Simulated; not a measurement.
Sg3+, 103 electrons, occupied as [Rn] 5f14 6d3.

Calculated with a radial shooting solver on a logarithmic mesh with Libxc functionals: Dirac Kohn-Sham, PBE, spin-unpolarised, spherical densities, point nucleus; open shells fill j = l - 1/2 first.

Energy parts (eV):
part                       energy
total                 -1110944.57
kinetic                1519772.16
electron-nucleus      -3013876.84
Hartree                 400292.06
exchange-correlation    -17131.96

Orbitals (lengths in bohr, moments of r in powers of bohr):
orbital  occ.  eigenvalue (eV)       <r^4>  small-component weight
1s1/2       2        -165967.8   8.679e-08                1.81e-01
2s1/2       2        -32862.79  0.00001085                4.39e-02
2p1/2       2        -31788.41   5.907e-06                4.41e-02
2p3/2       4        -23791.93  0.00001510                3.45e-02
3s1/2       2        -8675.263   0.0003885                1.53e-02
3p1/2       2        -8195.568   0.0003211                1.53e-02
3p3/2       4        -6285.688   0.0006324                1.25e-02
3d3/2       4        -5587.533   0.0003854                1.24e-02
3d5/2       6        -5240.823   0.0004608                1.17e-02
4s1/2       2        -2412.137    0.007416                5.86e-03
4p1/2       2        -2189.165    0.007309                5.75e-03
4p3/2       4        -1657.318     0.01318                4.66e-03
4d3/2       4        -1323.640     0.01280                4.44e-03
4d5/2       6        -1233.379     0.01483                4.20e-03
4f5/2       6        -794.0940     0.01285                3.85e-03
4f7/2       8        -768.1960     0.01378                3.76e-03
5s1/2       2        -605.2184      0.1138                2.13e-03
5p1/2       2        -510.5562      0.1286                2.01e-03
5p3/2       4        -365.6288      0.2344                1.58e-03
5d3/2       4        -231.6530      0.3351                1.35e-03
5d5/2       6        -210.6859      0.3956                1.26e-03
5f5/2       6         -58.3426       1.355                8.01e-04
5f7/2       8         -54.6407       1.533                7.64e-04
6s1/2       2        -117.6187       2.411                5.59e-04
6p1/2       2         -87.2095       3.555                4.65e-04
6p3/2       4         -61.8372       7.727                3.15e-04
6d3/2       3         -29.7487       29.25                1.64e-04
6d5/2       0         -27.8927       36.03                1.46e-04

The highest occupied level is 6d3/2 at -29.749 eV. The density falls to 0.001 e/bohr^3 at r = 3.61 bohr.

The calculation behind this took 0.27 s (wall time) on one thread (processor not recorded).
